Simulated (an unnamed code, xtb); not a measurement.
## Isomers of C3H5F3SSi in order of energy

4 gas-phase structures of C3H5F3SSi, from a drawn sample of its isomers (lower ones may exist). Each was relaxed with GFN2-xTB:

A. `CC(=S)[SiH2]C(F)(F)F`, a singlet
B. `CC(=S)C[Si](F)(F)F`, a singlet
C. `FC(F)(F)/C=C/S[SiH3]`, a singlet
D. `C[C@@H]1S[C@H]1[Si](F)(F)F`, a singlet

Question: Make a reasoned guess at their ranking by r2SCAN-D4/def2-SVP single-point energy.

Answer: Calculated order at r2SCAN-D4/def2-SVP: B (0.0), D (8.4), C (474.8), A (530.8) kJ/mol.

Energies above the lowest of each column, in kJ/mol; the last columns are at B3LYP-D3(BJ)/def2-SVP geometries and were run for some of them only (a dash: not run or not comparable):

```tsv
structure	GFN2-xTB	HF/STO-3G	r2SCAN-D4/def2-SVP	B3LYP-D3(BJ)/def2-SVP	CCSD(T)/def2-SVP + ΔMP2/def2-TZVPP
B	1.1	43.9	0.0	0.0	0.0
D	0.0	0.0	8.4	18.9	6.3
C	393.6	189.2	474.8	–	–
A	504.9	245.8	530.8	–	–
```

CCSD(T)/def2-SVP + ΔMP2/def2-TZVPP puts B lowest of those it was run on; HF/STO-3G picks D. Flexible structures stand in one conformer each, not always the lowest. Frequencies (GFN2-xTB) were run for B, D alone. ΔMP2 is the change of the MP2 energy from the smaller to the larger basis.

Over these structures GFN2-xTB departs from r2SCAN-D4/def2-SVP by 26.3 kJ/mol on average once a common shift is removed. The r2SCAN-D4/def2-SVP energy: about 1.7 s on a shared host (unnamed code).

Hardware for the timed runs behind this: 4 threads of Arm Neoverse V2. The machines were shared, and the unnamed code was a development build.
